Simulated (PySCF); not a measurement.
An unknown gives this computed stick spectrum. Theory: TDDFT CAM-B3LYP/def2-SVPD, vertical, gas phase, core orbitals frozen in the response in PySCF 2.14.0, density-fitted response routines. Geometries: PBE0-D3(BJ)/def2-SVP, one conformer each.

```csv
state,λ (nm),f
S1,168.6,0.012
S2,161.8,0.0099
S3,138.0,0.015
S4,135.1,0.010
S5,134.5,0.086
S6,132.4,0.015
S7,130.5,0.054
S8,130.0,0.0044
S9,129.7,0.099
S10,121.8,0.106
```

Question: Which candidate is it?
A. `[NH3+][BH2-]C(F)(F)F`
B. `CN->B(F)(F)F`
C. `N[SiH2]B(F)F`

Answer: A. Its S1 lies at 7.35 eV; the nearest of the others has S1 at 6.02 eV. S1 is HOMO→LUMO (97%). Löwdin shares by element: HOMO hydrogen 43% or more, boron 40%, nitrogen 6%; LUMO hydrogen 33% or more, boron 24%, nitrogen 15% (atoms not listed hold the other 27%). At the same level the other candidates give, for their lowest levels:
- `CN->B(F)(F)F`: 141 nm (f 0.015); 130 nm (f 0.000); 123 nm (f 0.007); 123 nm (f 0.016); 122 nm (f 0.075); T1 8.49 eV; HOMO -11.59, LUMO 0.46 eV
- `N[SiH2]B(F)F`: 206 nm (f 0.014); 198 nm (f 0.017); 182 nm (f 0.039); 165 nm (f 0.031); 158 nm (f 0.016); T1 5.20 eV; HOMO -9.03, LUMO 0.18 eV

The values belong to the conformer `[NH3+:1][BH2-:2][C:3]([F:4])([F:5])[F:6]`: N1–B2–C3–F4 179°.
Triplets come from the Tamm–Dancoff approximation.

Time and hardware: 3 timed runs behind this (TDDFT CAM-B3LYP/def2-SVPD; inputs of 9 to 11 atoms) took 32 to 71 s of wall time each, on one thread of Arm Neoverse V1 or Intel Xeon at 2.5 GHz (where recorded). Some hosts were shared, so the times are rough.
